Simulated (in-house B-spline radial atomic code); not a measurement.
The outermost shell (largest non-relativistic mean radius) with and without relativity; Dirac values are averaged over j. Computed with a B-spline radial code for spherical atoms: non-relativistic Hartree-Fock and Dirac-Hartree-Fock, averages of the configuration (point nuclei without relativity, finite nuclei with it).

For ions that NIST doesn't list, the configuration is carried over from the isoelectronic series.

| ion | configuration | outermost shell | radius non-relativistic (bohr) | radius Dirac (bohr) | radius change (%) | level non-relativistic (eV) | level Dirac (eV) | spin-orbit splitting (eV) |
| --- | --- | --- | --- | --- | --- | --- | --- | --- |
| F4+ | [He] 2s2 2p1 | 2s | 0.8429 | 0.84184 | -0.12597 | -127.036 | -127.19 | - |
| V4+ | [Ar] 3d1 | 3d | 1.0714 | 1.0748 | 0.32568 | -65.537 | -65.236 | 0.083699 |
| Fe4+ | [Ar] 3d4 | 3d | 0.91146 | 0.91449 | 0.33186 | -75.156 | -74.763 | 0.18885 |
| Se4+ | [Ar] 3d10 4s2 | 4s | 1.6448 | 1.621 | -1.448 | -64.852 | -65.824 | - |
| Rb4+ | [Ar] 3d10 4s2 4p3 | 4p | 1.5364 | 1.528 | -0.54645 | -66.943 | -67.172 | 1.1685 |
| Tc4+ | [Kr] 4d3 | 4d | 1.4299 | 1.4407 | 0.75659 | -56.700 | -56.05 | 0.35627 |
| Cs4+ | [Kr] 4d10 5s2 5p3 | 5p | 1.893 | 1.8696 | -1.2398 | -55.748 | -56.232 | 2.166 |
| Ce4+ | [Kr] 4d10 5s2 5p6 | 5p | 1.6731 | 1.6505 | -1.3502 | -65.638 | -66.281 | 3.4141 |
| Yb4+ | [Xe] 4f12 | 5p | 1.3944 | 1.3498 | -3.1958 | -78.674 | -81.235 | 7.6182 |
| Lu4+ | [Xe] 4f13 | 5p | 1.3769 | 1.3306 | -3.3628 | -79.651 | -82.418 | 8.088 |
| Pb4+ | [Xe] 4f14 5d10 | 5d | 1.24 | 1.2522 | 0.98289 | -71.512 | -69.678 | 2.8628 |
| Cm4+ | [Rn] 5f6 | 6p | 1.6942 | 1.5968 | -5.7486 | -66.177 | -70.741 | 14.204 |
| Cf4+ | [Rn] 5f8 | 6p | 1.6478 | 1.5433 | -6.3448 | -68.081 | -73.507 | 16.19 |
| Lv4+ | [Rn] 5f14 6d10 7s2 | 7s | 2.377 | 1.8628 | -21.632 | -45.700 | -61.267 | - |

Run times: 28 timed runs behind this took 0.02 to 2.4 s of wall time each (median 0.49 s), on one thread (processor not recorded).
